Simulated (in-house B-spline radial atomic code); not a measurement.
How numerical settings move a run on Db II (Db+), [Rn] 5f14 6d2 7s2. Computed with a B-spline radial code for spherical atoms: Dirac-Kohn-Sham PBE0, spherical fractional occupations, Fermi nucleus of rms radius 5.95995 fm.

Command:
```bash
python run_scf.py task.json out
```
Settings of the sound reference run:
```
Z                105
electrons        104
configuration    [Rn] 5f14 6d2 7s2
hamiltonian      dirac
method           pbe0
spin_polarised   False
nucleus          fermi
rms_radius       5.959948
mass_number      268
atomic_mass      268.1257
speed_of_light   137.036
knot_spacing     0.22
spline_order     8
gauss_points     12
box_radius       35.29
max_iterations   70
damping          0.5
damped_steps     3
diis_vectors     10
tolerance        1e-08
start            Thomas-Fermi
```

Cost of the run: 3.1 s on 1 thread of Arm Neoverse N1, on a shared host.

It converges in 10 iterations to -39715.275666 hartree, with 6d5/2 at -9.5261 eV. The other runs change the listed settings, some to values that make no sense; their results aren't properties of the atom or ion. Radii are in bohr (the nuclear one in fm), a minus after a letter asks for a j subshell, and «unchanged» means within 1e-8 hartree. The run stops when the residual is below 10 × tolerance × max(1, Z/10), or a noise floor if that is larger, and the energy moves by less than 1e-8 × √|E| hartree; so very loose and very tight tolerances often act alike.

| changed settings | outcome |
| --- | --- |
| tolerance = 1e-13 | converged in 11 iterations, energy unchanged, 6d5/2 level +3.1e-06 eV |
| box_radius = 5.29 | converged in 10 iterations, energy +7.59e-02 hartree from the reference, 6d5/2 level +1.5e+00 eV (the program warns: 6d5/2 reaches the box edge; 6p1/2 reaches the box edge) |
| box_radius = 2.12 | converged in 9 iterations, energy +1.52e+01 hartree from the reference, 6d5/2 level +7.0e+01 eV (the program warns: 6d5/2 has a positive eigenvalue: unbound, held by the box; 6p3/2 has a positive eigenvalue: unbound, held by the box) |
| box_radius = 1.41 | converged in 9 iterations, energy +1.06e+02 hartree from the reference, 6d5/2 level +3.2e+02 eV (the program warns: 6d5/2 has a positive eigenvalue: unbound, held by the box; 6s1/2 has a positive eigenvalue: unbound, held by the box) |
| gauss_points = 4 | converged in 10 iterations, energy +2.31e-04 hartree from the reference |
| tolerance = 1e-06 | converged in 9 iterations, energy unchanged, 6d5/2 level +3.4e-04 eV |
| gauss_points = 3 | converged in 10 iterations, energy +9.70e-02 hartree from the reference, 6d5/2 level +2.0e-05 eV |
| max_iterations = 60, damping = 0.8, damped_steps = 1 | converged in 9 iterations, energy unchanged, 6d5/2 level +1.7e-05 eV |
| gauss_points = 6 | converged in 10 iterations, energy +5.63e-07 hartree from the reference |
| box_radius = 3.53 | converged in 10 iterations, energy +1.04e+00 hartree from the reference, 6d5/2 level +9.8e+00 eV (the program warns: 6d5/2 has a positive eigenvalue: unbound, held by the box; 6s1/2 reaches the box edge) |
| electrons = 105, configuration = [Rn] 5f14 6d2 7s2 3f1, max_iterations = 75 | stopped with error: there is no 3f shell |
| spline_order = 4, gauss_points = 4, first_knot = 9.52e-07, max_iterations = 75, tolerance = 1e-06 | converged in 9 iterations, energy +4.20e-02 hartree from the reference, 6d5/2 level -3.7e-04 eV |
| box_radius = 1.41, max_iterations = 5, damping = 0.95, damped_steps = 8 | not converged after 5 iterations, last residual 4.7e-01, last energy +1.09e+02 hartree from the reference |
| box_radius = 141.16 | converged in 10 iterations, energy unchanged |

Q: What happens with gauss_points = 5?

A: Converged in 10 iterations, energy -1.21e-05 hartree from the reference.

Q: What happens with box_radius = 7.06?

A: Converged in 10 iterations, energy +5.36e-03 hartree from the reference, 6d5/2 level +2.0e-01 eV (the program warns: 6d5/2 reaches the box edge; 6p3/2 reaches the box edge).

Q: What happens with box_radius = 70.58, max_iterations = 75, diis_vectors = 1, start = bare nucleus?

A: Not converged after 75 iterations, last residual 3.7e+00, last energy +6.97e+02 hartree from the reference.

Q: What happens with box_radius = 10.59?

A: Converged in 10 iterations, energy +2.05e-05 hartree from the reference, 6d5/2 level +1.8e-03 eV (the program warns: 6d5/2 reaches the box edge; 6d3/2 reaches the box edge).
